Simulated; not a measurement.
C$_{3}$H$_{9}$GaOS (`C[CH](C)[Ga]([OH])[SH]`) at its PBE0-D4/def2-TZVP geometry, where that method's forces vanish. Total charge 0; spin multiplicity 1.

| atom | x (Å) | y (Å) | z (Å) |
| --- | --- | --- | --- |
| C1 | 0.4270 | -0.6874 | -1.5250 |
| C2 | -0.5026 | -0.3334 | -0.3694 |
| C3 | -0.7687 | -1.5296 | 0.5367 |
| Ga4 | 0.1553 | 1.2203 | 0.6627 |
| O5 | 1.0909 | 2.5873 | -0.0243 |
| S6 | -0.1785 | 1.4853 | 2.8228 |
| H7 | 1.4102 | -1.0098 | -1.1696 |
| H8 | 0.5828 | 0.1529 | -2.2070 |
| H9 | 0.0135 | -1.5126 | -2.1159 |
| H10 | -1.4601 | 0.0029 | -0.7876 |
| H11 | -1.2049 | -2.3582 | -0.0328 |
| H12 | -1.4601 | -1.2881 | 1.3477 |
| H13 | 0.1528 | -1.9022 | 0.9932 |
| H14 | 1.2779 | 2.5069 | -0.9617 |
| H15 | 0.4646 | 2.6656 | 2.8302 |

(1) For each bond, give half the difference of the two atoms' forces along it (eV/Å; positive pushes the atoms apart) under PBE-D4, r2SCAN-D4, B3LYP-D4, ωB97M-V in def2-TZVPP. (Estimate.)

Results:

(1) The calculation gave: 
| bond | length (Å) | PBE-D4 | r2SCAN-D4 | B3LYP-D4 | ωB97M-V |
| --- | --- | --- | --- | --- | --- |
| C1–C2 | 1.525 | -0.01 | 0.11 | 0.14 | 0.18 |
| C1–H7 | 1.094 | 0.10 | -0.03 | -0.06 | -0.07 |
| C1–H8 | 1.093 | 0.09 | -0.04 | -0.08 | -0.07 |
| C1–H9 | 1.096 | 0.13 | -0.02 | -0.07 | -0.10 |
| C2–C3 | 1.524 | -0.02 | 0.10 | 0.15 | 0.19 |
| C2–Ga4 | 1.978 | -0.07 | -0.04 | -0.01 | -0.12 |
| C2–H10 | 1.098 | 0.10 | -0.04 | -0.14 | -0.12 |
| C3–H11 | 1.096 | 0.13 | -0.02 | -0.06 | -0.10 |
| C3–H12 | 1.093 | 0.09 | -0.04 | -0.08 | -0.07 |
| C3–H13 | 1.094 | 0.10 | -0.03 | -0.06 | -0.06 |
| Ga4–O5 | 1.793 | 0.29 | 0.03 | 0.17 | 0.07 |
| Ga4–S6 | 2.202 | 0.10 | 0.00 | 0.09 | -0.03 |
| O5–H14 | 0.959 | 0.40 | 0.06 | -0.03 | -0.06 |
| S6–H15 | 1.344 | 0.25 | 0.01 | -0.02 | -0.09 |

B3LYP here is the variant with VWN-RPA as its local correlation; programs differ in this.

Computed with an electronic-structure code.

Wall times of runs on this molecule (15 atoms): B3LYP-D4/def2-TZVPP single point, 8.5 s; PBE-D4/def2-TZVPP single point, 11 s; r2SCAN-D4/def2-TZVPP single point, 12 s; PBE0-D4/def2-TZVPP single point, 13 s; wB97M-V/def2-TZVPP single point, 17 s; PBE0-D4/def2-TZVP relaxation, 26 s. They ran on one NVIDIA H100 GPU, with 2 threads of AMD EPYC 7R13. The hosts and some GPUs were shared, so the times are rough. The program was a development build.
